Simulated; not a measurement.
Total energies of Mg(CCH)2 (C4H2Mg) from the program at PBE-D4/def2-TZVPD, gas phase (1 Eh = 27.2114 eV = 2625.5 kJ/mol). The reference geometry is relaxed at PBE-D4/def2-SVP.

```tsv
state	geometry	energy (Eh)
charge 0 singlet	reference	-353.31477
charge -1 doublet	reference	-353.30741
free Mg atom (singlet)	–	-199.94298
free C atom (triplet)	–	-37.79605
free H atom (doublet)	–	-0.49962
```

Work out the vertical electron affinity, to the doublet.

E(charge 0 singlet) − E(charge -1 doublet) = -353.31477 − (-353.30741) = -0.00736 Eh = -0.20 eV; negative, so the extra electron isn't bound.

What is the binding energy per atom against free atoms?

Atoms: 1 × (-199.94298) + 4 × (-37.79605) + 2 × (-0.49962) = -352.12642 Eh. Binding: -352.12642 − (-353.31477) = 1.18835 Eh = 32.34 eV, or 4.62 eV for each of 7 atoms (no zero-point energy, no counterpoise term).

At PBE-D4/def2-TZVPD the highest occupied level of the charge -1 doublet lies above zero (up to 1.93 eV). By energy differences it is unbound by 0.20 eV (vertical, to the charge 0 singlet, at PBE-D4/def2-TZVPD) and held by the finite basis.

Run times: of two timed runs behind this (PBE-D4/def2-TZVPD single point; inputs of 7 atoms), the shorter took 1.3 s of wall time and the longer 5.5 s, on 4 threads of AMD EPYC 7R43. Launch command: `dft run in.yaml --threads 4 --pin off --events-out ev --progress --plain --max-ram 3916MiB`. The hosts were shared, and the program was a development build.
